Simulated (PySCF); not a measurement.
Compound: C3HN3O.
Atom-mapped SMILES: `[N:1]#[C:2][c:3]1[n:4][n:5][cH:6][o:7]1` (hydrogens: H8 on C6)

The calculation used CAM-B3LYP/def2-SVP geometry optimisation, gas phase (PySCF).

What internal coordinates does the optimisation give?

| bond | length (Å) |
| --- | --- |
| N1≡C2 | 1.153 |
| C2–C3 | 1.427 |
| C3–N4 | 1.290 |
| N4–N5 | 1.371 |
| N5–C6 | 1.287 |
| C6–O7 | 1.343 |
| C3–O7 | 1.348 |
| C6–H8 | 1.087 |

A selection of angles:
| angle | degrees |
| --- | --- |
| N1–C2–C3 | 179.9 |
| C2–C3–N4 | 128.0 |
| C2–C3–O7 | 119.3 |
| N4–C3–O7 | 112.7 |
| C3–N4–N5 | 106.0 |
| N4–N5–C6 | 106.5 |
| N5–C6–O7 | 112.7 |
| N5–C6–H8 | 128.7 |
| O7–C6–H8 | 118.6 |
| C3–O7–C6 | 102.1 |

O7 (furan-type oxygen) is bent (angle 102.1°). The 5-membered ring C3–N4–N5–C6–O7 has internal angles of 102.1° to 112.7° (sum 540°, against 540° for a flat polygon); it is planar, 0.00 Å rms from its mean plane, widest ring torsion 0°. N5 (pyridine-type nitrogen) is bent (angle 106.5°). The 7 heavy atoms lie in one plane (0.002 Å rms). The C–N distances run from 1.153 Å (N1≡C2, drawn triple) to 1.290 Å (C3–N4, aromatic), a spread of 0.137 Å.

Point group: Cs (tolerance 0.08 Å). Whether it is a minimum is left open (no frequencies).

Cost: the CAM-B3LYP/def2-SVP geometry optimisation behind this (8 atoms in its input) took 22 s of wall time on one thread of Intel Xeon 6975P-C, with a peak memory of 0.46 GiB. The host was shared with other jobs.
